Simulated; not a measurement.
The numbers below are computed, except where a source is named.
Task: Bh7+, 100 electrons, occupied as [Rn] 5f14 (the NIST ground configuration). Code: a radial shooting solver on a logarithmic mesh with Libxc functionals. Model: scalar-relativistic Kohn-Sham, PBE, spin-polarised, spherical densities, finite nucleus; Fermi nuclear charge, rms radius 5.97 fm (estimated from 0.836 A^(1/3) + 0.57 fm). Some entries of the table are withheld. Estimate them.

orbital  occ.  eigenvalue (eV)  <r> (bohr)
1s          2        -169952.3     0.01069
2s          2        -33905.01     0.04483
2p          6        -26299.00     0.04412
3s          2        -9027.650      0.1165
3p          6        -6982.918      0.1247
3d         10        -5616.138      0.1146
4s          2        -2567.968      0.2489
4p          6        -1904.801      0.2757
4d         10        -1383.975         (1)
4f         14        -881.9232      0.2719
5s          2        -695.0340      0.4965
5p          6        -477.6716      0.5695
5d         10        -292.7035      0.6485
6s          2              (2)       1.039
6p          6        -127.3055       1.270
5f         14        -122.7846      0.8165
6d          0         -80.4642       1.640
7s          0              (3)       2.118

Result: 
(1) 4d <r> (bohr): 0.2846
(2) 6s eigenvalue (eV): -183.4379
(3) 7s eigenvalue (eV): -73.8957

Time and hardware: the calculation behind this took 0.38 s (wall time) on one thread (processor not recorded).
